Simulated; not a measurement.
Intended: C$_{2}$H$_{4}$O$_{2}$, charge +1, doublet, geometry from GFN2-xTB (a state made from the parent by changing its charge; the spin is typed, not shown lowest), unrestricted MP2/3-21G.

Here is a job for the program.
Input:
```yaml
crystal:
  periodic: [false, false, false]
  atoms:
    - {symbol: C, position_ang: [-1.32042707, -0.34233683, 0.10969151]}
    - {symbol: C, position_ang: [0.16773184, 0.07655207, -0.03935270]}
    - {symbol: O, position_ang: [1.01383999, -0.61812188, 0.59301465]}
    - {symbol: O, position_ang: [0.22080451, 1.02845262, -0.76494638]}
    - {symbol: H, position_ang: [-2.00780565, 0.29290902, -0.45854172]}
    - {symbol: H, position_ang: [-1.37266535, -1.36484274, -0.28366076]}
    - {symbol: H, position_ang: [-1.54266230, -0.24051275, 1.17890456]}
    - {symbol: H, position_ang: [1.96214867, -0.37549092, 0.51671879]}
basis:
  gaussian:
    orbitals: 3-21G.json
total_charge: 1
correlation: {method: mp2}
```
The basis file holds 3-21G in the JSON format of the Basis Set Exchange.

Output, abridged:

```
Functional definition: HF
504 factors; integrals over basis functions are off by at most 9.3e-4 eV
mean field evaluation 1: about -6150.0592 eV, gradient 4.1e1 eV
mean field evaluation 2: about -6150.1733 eV, gradient 4.1e1 eV
mean field evaluation 4: about -6154.2720 eV, gradient 4.7e0 eV
mean field evaluation 8: about -6154.7322 eV, gradient 6.2e-1 eV
mean field evaluation 16: about -6154.7387 eV, gradient 1.8e-6 eV
mean field evaluation 32: about -6152.9000 eV, gradient 1.4e0 eV
mean field -6154.73870481 eV, -226.1824755700 hartree, gradient 1.8e-6 eV, S^2 0.750000; 4 other end points of the search recorded, 0 dependent functions left out
mean field evaluation 64: about -6154.8227 eV, gradient 7.0e-1 eV
4 core orbitals not correlated
reference -6154.73870481 eV, -226.1824755700 hartree; 12, 11 occupied and 28, 29 virtual orbitals, 504 factors
second order -10.47302777 eV of doubles, -0.05313488 eV of singles
Total energy: -6165.26486746 eV, -226.5693049126 hartree
```

Question: Find the mistake and give the fix.

Answer: The magnetization block was left out for an open shell. The run ends without an error, but with the result of another method (restricted open-shell): -226.56930 Eh against -226.57003 Eh for the correct input (0.455 kcal/mol). Signs: <S^2> 0.75 in place of 0.76. Mend: spin_polarized with the unpaired electrons.
```diff
 total_charge: 1
+magnetization: {spin_polarized: true, initial_magnetization: 1}
 correlation: {method: mp2}
```
